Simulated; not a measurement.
Question: Coulomb parameter of the 5f shell of the berkelium ion Bk2+ in the model configuration [Rn] 5f7.5 7s1.5, as a second difference U = [E(n + 0.5) + E(n - 0.5) - 2 E(n)] / (0.5)^2 with all orbitals relaxed. "Bare": the charge of the atom changes with n. "Screened": the 7s shell takes up the change at fixed total charge, which measures U(5f,5f) + U(7s,7s) - 2 U(5f,7s). Calculated with a radial shooting solver on a logarithmic mesh with Libxc functionals: Dirac Kohn-Sham, PBE, spin-unpolarised, spherical densities, point nucleus; open shells are shared between the two j in proportion to 2j + 1. Estimate both.

Answer: U(bare) = 14.380 eV, U(screened by 7s) = 4.405 eV.

Time and hardware: 5 timed runs behind this needed 0.23 to 0.24 s of wall time each (median 0.24 s), on one thread (processor not recorded).
